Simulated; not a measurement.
Results of a calculation; reference values are marked as such.
The lawrencium ion Lr13+, 90 electrons, occupied as [Xe] 4f14 5d9 5f11 6s2 (not the ground configuration).

Level of theory: non-relativistic Kohn-Sham, PBE, spin-polarised, spherical densities, point nucleus; open shells are filled with parallel spins first (spin-orbit coupling, left out, can overturn this in heavy ions); relativity is left out, which matters for an element this heavy (a radial shooting solver on a logarithmic mesh with Libxc functionals).

Energy parts (eV):
| part | energy |
|---|---|
| total | -911791.88 |
| kinetic | 911641.20 |
| electron-nucleus | -2142852.46 |
| Hartree | 333452.29 |
| exchange-correlation | -14032.91 |

Orbitals (lengths in bohr, moments of r in powers of bohr):
| orbital | occ. | eigenvalue (eV) | <r> |
|---|---|---|---|
| 1s up | 1 | -127250.1 | 0.01467 |
| 1s down | 1 | -127250.1 | 0.01467 |
| 2s up | 1 | -22771.98 | 0.06113 |
| 2s down | 1 | -22771.56 | 0.06113 |
| 2p up | 3 | -22123.81 | 0.05148 |
| 2p down | 3 | -22123.50 | 0.05148 |
| 3s up | 1 | -6122.982 | 0.1509 |
| 3s down | 1 | -6121.939 | 0.1509 |
| 3p up | 3 | -5797.691 | 0.1427 |
| 3p down | 3 | -5796.723 | 0.1427 |
| 3d up | 5 | -5189.836 | 0.1230 |
| 3d down | 5 | -5188.996 | 0.1230 |
| 4s up | 1 | -1802.654 | 0.3154 |
| 4s down | 1 | -1802.108 | 0.3153 |
| 4p up | 3 | -1646.346 | 0.3130 |
| 4p down | 3 | -1645.758 | 0.3129 |
| 4d up | 5 | -1353.310 | 0.3054 |
| 4d down | 5 | -1352.602 | 0.3053 |
| 4f up | 7 | -942.5043 | 0.2854 |
| 4f down | 7 | -941.5500 | 0.2853 |
| 5s up | 1 | -574.0929 | 0.6266 |
| 5s down | 1 | -570.5439 | 0.6263 |
| 5p up | 3 | -508.4801 | 0.6447 |
| 5p down | 3 | -504.9068 | 0.6445 |
| 5d up | 5 | -390.5220 | 0.6887 |
| 5d down | 4 | -386.9407 | 0.6889 |
| 5f up | 7 | -243.5616 | 0.8029 |
| 5f down | 4 | -240.1783 | 0.8056 |
| 6s up | 1 | -238.5300 | 1.223 |
| 6s down | 1 | -236.6643 | 1.229 |

The highest occupied level is 6s down at -236.66 eV. Spin moment in Bohr magnetons: 4. Summed over all electrons, <r^2> = 23.64 bohr^2, which gives a Langevin (diamagnetic) susceptibility term of -18.7 x 10^-6 cm^3/mol.

The calculation behind this took 0.18 s of wall time on one thread (processor not recorded).
